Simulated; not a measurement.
`[Cl][Al]1[CH2][O]1` and `[NH2][Al]1[CH2][O]1` differ in one atom or group.

PBE0-D4/def2-TZVP geometries, multiplicity 1. Each molecule was computed in one conformer, which needn't be the lowest.

```csv
property,`[Cl][Al]1[CH2][O]1`
LUMO energy (PBE/def2-TZVPP) / eV,-2.40
HOMO energy (PBE/def2-TZVPP) / eV,-5.59
size of the dipole moment (ωB97M-V/def2-TZVPP) / D,2.03
zero-point energy (PBE0-D4/def2-TZVP) / kJ/mol,82.4
LUMO energy (ωB97M-V/def2-TZVPP) / eV,0.21
HOMO energy (B3LYP/def2-TZVPP) / eV,-6.65
```

(1) Give the same properties after the change, and the shifts. (Best estimate.)

## Answers

(1) The calculation gave: 
```json
{"property": "LUMO energy (PBE/def2-TZVPP) / eV", "`[NH2][Al]1[CH2][O]1`": "-1.73", "shift": "0.67"}
{"property": "HOMO energy (PBE/def2-TZVPP) / eV", "`[NH2][Al]1[CH2][O]1`": "-5.06", "shift": "0.53"}
{"property": "size of the dipole moment (ωB97M-V/def2-TZVPP) / D", "`[NH2][Al]1[CH2][O]1`": "3.72", "shift": "1.69"}
{"property": "zero-point energy (PBE0-D4/def2-TZVP) / kJ/mol", "`[NH2][Al]1[CH2][O]1`": "145.1", "shift": "62.7"}
{"property": "LUMO energy (ωB97M-V/def2-TZVPP) / eV", "`[NH2][Al]1[CH2][O]1`": "0.67", "shift": "0.46"}
{"property": "HOMO energy (B3LYP/def2-TZVPP) / eV", "`[NH2][Al]1[CH2][O]1`": "-6.11", "shift": "0.54"}
```

With PBE0 the HOMO rises by 0.55 eV and the LUMO rises by 0.65 eV, so the gap widens by about 0.10 eV. PBE moves the HOMO by 0.53 eV and ωB97M-V by 0.53 eV. The zero-point energy changes by 62.7 kJ/mol with +6 modes. Dipoles are sizes alone; their direction can turn.

B3LYP here is the variant with VWN-RPA as its local correlation; programs differ in this.

Positive LUMOs are unbound, so they and the gaps depend on the basis.

Wall times of runs on species here (6 to 8 atoms): PBE0-D4/def2-TZVPP single point (2 runs), 2.6 to 2.9 s each; B97M-V/def2-TZVPP single point (2 runs), 8.5 to 9.5 s each; wB97M-V/def2-TZVPP single point (2 runs), 10 to 11 s each; PBE0-D4/def2-TZVP relaxation (2 runs), 23 to 30 s each; PBE0-D4/def2-TZVP vibrational analysis (2 runs), 74 to 96 s each. They ran on 2 threads of Arm Neoverse V1. The hosts were shared, and the program was a development build.
